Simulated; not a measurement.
Someone proposes this structure and relaxes it. GeSe3, start arrangement: rhombus, atoms in the order Se-Se-Se-Ge.

```xyz
4

Se     0.0000     1.2399     0.0000
Se     2.1574     0.0000     0.0000
Se     0.0000    -1.2399     0.0000
Ge    -2.1574     0.0000     0.0000
```
Charge 0, spin multiplicity 1.

Task: Does this structure survive relaxation with PBE-D3(BJ)/def2-TZVP, restricted, and what comes out?

Result: After 8 energy evaluations the energy has fallen by 186.6 kJ/mol and the atoms rearrange to a network that is planar, 4 bonds (1 Ge with 2 neighbours, 3 Se with 2 neighbours), SMILES [Ge]1[Se][Se][Se]1. Against the start: No longer counted as bonds: Se1–Se3 (2.48 → 3.40 Å). The end point (C2v): minimum.

Final geometry:
```xyz
4

Se     0.0256     1.7010     0.0000
Se     1.6639     0.0000     0.0000
Se     0.0256    -1.7010     0.0000
Ge    -1.7152     0.0000     0.0000
```

The multiplicity was held at 1; other spin states were not compared, and one may lie lower. Bonds are judged by distance (1.2 times the sum of covalent radii, 1.32 for bridging hydrogen, 1.5 where pieces are held stiffly; atoms across a flat four-ring of two O, N, S or halogen bridges, and doubly bridged s-block atoms, are not joined).
